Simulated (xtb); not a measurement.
xtb input:

```bash
xtb mol.xyz --gfn 1 --opt tight --chrg 0 --uhf 3
```
mol.xyz:
```
2

Zr    -0.00000000    -0.00000000    -0.04556062
H      0.00000000     0.00000000     1.82242497
```

Question: Predict the final energy.

Answer: -1.66742 Eh (GFN1-xTB).
